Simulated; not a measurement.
Reaction (formal exchange of groups at the Si–N bond): `F[Si](F)(Cl)[NH][GeH2][Cl]` + `C=C` → `C=C[Si](F)(F)Cl` + `[NH2][GeH2][Cl]`

Isolated molecules relaxed with PBE0-D4/def2-TZVP; ΔE leaves out vibrations. CCSD(T)/CBS is the MP2 limit (def2-TZVPP, def2-QZVPP) plus CCSD(T) − MP2 in def2-TZVPP, frozen cores. This one scheme is used for every species. Functionals use def2-TZVPP. For Ge outer-core shells are correlated without core-valence functions, which leaves a few kJ/mol of doubt a bond. Scalar relativity is left out up to krypton. Each species was taken in one conformer, which may not be the lowest.

CCSD(T)/CBS gives +16.0 kcal/mol.

Problem. Another level gave +16.3 kcal/mol. Which?
A. PBE0/def2-TZVPP
B. CCSD/def2-TZVPP
C. r2SCAN/def2-TZVPP
D. PBE/def2-TZVPP

Solution. B. CCSD/def2-TZVPP 16.3, PBE0 13.4, r2SCAN 14.4, PBE 11.9 kcal/mol.

Largest T1 diagnostic among the species: 0.011.

The D4 term adds +1.9 kcal/mol with B3LYP and +1.1 kcal/mol with PBE0; it sums over pairs of atoms, weighted by their polarisabilities, and B3LYP, whose exchange is more repulsive, gets the larger term. From PBE to PBE0 (25 % exact exchange), in def2-TZVPP and without D4, ΔE moves by +1.5 kcal/mol.

B3LYP here is the variant with VWN-RPA as its local correlation; programs differ in this.

CCSD(T)/CBS has its own doubt, a few kJ/mol and more with outer-core shells, so smaller differences from it don't rank the levels.

Wall times of runs on species here (6 to 10 atoms): PBE0-D4/def2-TZVPP single point (4 runs), 0.5 to 3.3 s each on 2 to 4 threads, plus one NVIDIA H100 GPU for one of the runs; PBE0-D4/def2-TZVP vibrational analysis (3 runs), 12 s to 2.5 min each on 2 to 4 threads. The processor was AMD EPYC 7R13 (where recorded). Some hosts and some GPUs were shared, and the program was a development build.
